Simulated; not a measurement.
Reaction (redistribution): `C[Se]B(C)F` + `C#C[SiH2]CN` → `C#C[SiH2]B(C)F` + `C[Se]CN`

Gas-phase electronic energies from the program, PBE0-D4/def2-TZVP geometries. CCSD(T)/CBS is the MP2 limit (def2-TZVPP, def2-QZVPP) plus CCSD(T) − MP2 in def2-TZVPP, frozen cores. DFT in def2-TZVPP. B3LYP here is the variant with VWN-RPA as its local correlation; programs differ in this. For Se outer-core shells are correlated without core-valence functions, which leaves a few kJ/mol of doubt a bond. Scalar relativity is left out up to krypton. One conformer a species, not always the lowest.

| level | ΔE (kJ/mol) | difference from CCSD(T)/CBS |
| --- | --- | --- |
| ωB97X-V | 109.3 | -4.6 |
| ωB97M-V | 114.7 | 0.8 |
| B2PLYP | 110.3 | -3.6 |
| PBE0 | 106.4 | -7.5 |
| B3LYP | 104.3 | -9.6 |
| CCSD(T)/def2-TZVPP | 112.6 | -1.3 |
| HF/def2-QZVPP | 114.2 | 0.3 |
| MP2/def2-QZVPP | 120.4 | 6.5 |
| HF/CBS(def2) | 114.2 | 0.3 |
| CCSD/CBS(def2) | 114.6 | 0.7 |
| CCSD(T)/CBS | 113.9 | 0 |

Largest T1 diagnostic among the species: 0.013.

From PBE to PBE0 (25 % exact exchange), in def2-TZVPP and without D4, ΔE moves by +7.3 kJ/mol.

CCSD(T)/CBS has its own doubt, a few kJ/mol and more with outer-core shells, so smaller differences from it don't rank the levels.

Wall times of runs on species here (11 to 12 atoms): PBE0-D4/def2-TZVPP single point (4 runs), 1.1 to 6 s each; PBE0-D4/def2-TZVP vibrational analysis, 5.4 min. They ran on 4 threads of various AMD EPYC, Arm Neoverse and Intel Xeon processors (where recorded). Some hosts were shared, and the program was a development build.
